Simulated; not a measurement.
Computed order of ionisation of copernicium. At each step one electron was removed from each of the four highest sub-shells of the ion before, moves of one valence electron (up to charge 6) and the configuration listed by NIST were tried, and the lowest configuration was kept. Method: Dirac Kohn-Sham, BLYP, spin-unpolarised, spherical densities, finite nucleus; Fermi nuclear charge, rms radius of each element as measured or else 0.836 A^(1/3) + 0.57 fm; computed with a radial shooting solver on a logarithmic mesh with Libxc functionals. Sub-shells are occupied by j as written (lower j first in brackets).

species             lowest configuration found  margin to the next tried (eV)  IE (eV)
Cn28+                  [Hg] 5f(5/2: 4, 7/2: 0)                          3.977   769.98
Cn29+    [Xe] 4f14 5d10 5f(5/2: 4, 7/2: 0) 6s1                          1.420   798.77
Cn30+        [Xe] 4f14 5d10 5f(5/2: 4, 7/2: 0)                          4.824   836.08
Cn31+        [Xe] 4f14 5d10 5f(5/2: 3, 7/2: 0)                         198.90   874.58
Cn32+        [Xe] 4f14 5d10 5f(5/2: 2, 7/2: 0)                         199.67   913.59
Cn33+        [Xe] 4f14 5d10 5f(5/2: 1, 7/2: 0)                         200.40   953.12
Cn34+                           [Xe] 4f14 5d10                         201.09   1194.9
Cn35+             [Xe] 4f14 5d(3/2: 4, 5/2: 5)                         38.528   1236.7
Cn36+             [Xe] 4f14 5d(3/2: 4, 5/2: 4)                         39.130   1278.8
Cn37+             [Xe] 4f14 5d(3/2: 4, 5/2: 3)                         39.737   1321.3
Cn38+             [Xe] 4f14 5d(3/2: 4, 5/2: 2)                         40.349   1364.2
Cn39+             [Xe] 4f14 5d(3/2: 4, 5/2: 1)                         40.967   1407.3

Spin polarisation and multiplet splitting are left out, so open shells lie too high by an amount that depends on their filling.

Time and hardware: 13 timed runs behind this took 0.19 to 0.25 s of wall time each (median 0.2 s), on one thread (processor not recorded).
